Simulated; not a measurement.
The same ligand exchange along the group B, Al, Ga, In.

Computed with an electronic-structure code on PBE0-D4/def2-TZVP structures; ΔE is electronic, products minus reactants. CCSD(T)/CBS is the MP2 limit (def2-TZVPP, def2-QZVPP) plus CCSD(T) − MP2 in def2-TZVPP, frozen cores. This one scheme is used for every species. DFT in def2-TZVPP. Elements past krypton have def2 core potentials. For Ga, In, Se outer-core shells are correlated without core-valence functions, which leaves a few kJ/mol of doubt a bond. Scalar relativity is left out up to krypton. One conformer a species, not always the lowest.

```csv
reaction,HF/CBS(def2) (kJ/mol),ωB97M-V (kJ/mol),PBE0-D4 (kJ/mol),CCSD(T)/CBS(def2) (kJ/mol)
`FB(F)Cl` + `C[SeH]` → `C[Se]B(F)F` + HCl,31,21,17,15
`[F][Al]([F])[Cl]` + `C[SeH]` → `C[Se][Al]([F])[F]` + HCl,55,42,35,39
`[F][Ga]([F])[Cl]` + `C[SeH]` → `C[Se][Ga]([F])[F]` + HCl,19,1,-4,-5
`[F][In]([F])[Cl]` + `C[SeH]` → `C[Se][In]([F])[F]` + HCl,9,-9,-14,-15
```

Largest T1 diagnostic: 0.016, for `[F][In]([F])[Cl]`.

Wall times of runs on species here: PBE0-D4/def2-TZVP vibrational analysis (10 runs), 1.5 s to 3 min each. They ran on 2 to 4 threads of various AMD EPYC and Arm Neoverse processors (where recorded). Some shared hosts; development build.
